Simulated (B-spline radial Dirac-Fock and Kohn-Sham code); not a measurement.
**X-ray scattering factor of Cf⁴⁺**

System: the Cf⁴⁺ ion in the configuration [Rn] 5f8, inside a Watson sphere of charge -4 and radius 1.8 Å (a model of the Madelung potential; inside it an electron's potential energy is raised by 32.0 eV).

Model: relativistic Hartree-Fock (Dirac-Fock) wave functions, averaged over the configuration. Program: a radial B-spline solver. f₀ is the Fourier transform of the spherical electron density, S the Waller-Hartree incoherent function, and s = sin θ/λ. The electron scattering factor follows from the Mott-Bethe formula f_e = 0.023934 Å⁻¹·(Z − f₀)/s².

```tsv
s (Å⁻¹)	f₀	S	f_e (Å)
0	94.000	0.000	–
0.04	93.470	0.558	67.762
0.05	93.176	0.861	46.183
0.06	92.820	1.221	34.436
0.07	92.405	1.633	27.326
0.09	91.408	2.587	19.477
0.11	90.208	3.674	15.413
0.13	88.831	4.844	12.985
0.16	86.500	6.668	10.752
0.19	83.938	8.488	9.323
0.23	80.326	10.831	7.997
0.28	75.757	13.606	6.790
0.34	70.530	16.763	5.687
0.42	64.330	20.688	4.568
0.5	59.058	24.232	3.728
0.61	53.034	28.600	2.892
0.74	47.217	33.300	2.220
0.9	41.417	38.518	1.672
1.09	35.924	43.970	1.251
1.32	30.598	49.441	0.926
1.61	25.156	54.678	0.673
1.95	20.250	59.485	0.489
2.36	16.363	64.433	0.351
```

f₀ starts at the number of electrons, 94, and has fallen to half at s ≈ 0.75 Å⁻¹. The sum of ⟨r²⟩ over the electrons is 45.33 bohr². For an ion f_e diverges as s goes to zero, because of the net charge.

Values without a named source are computed, but for edge energies of neutral atoms, which are taken from tables.
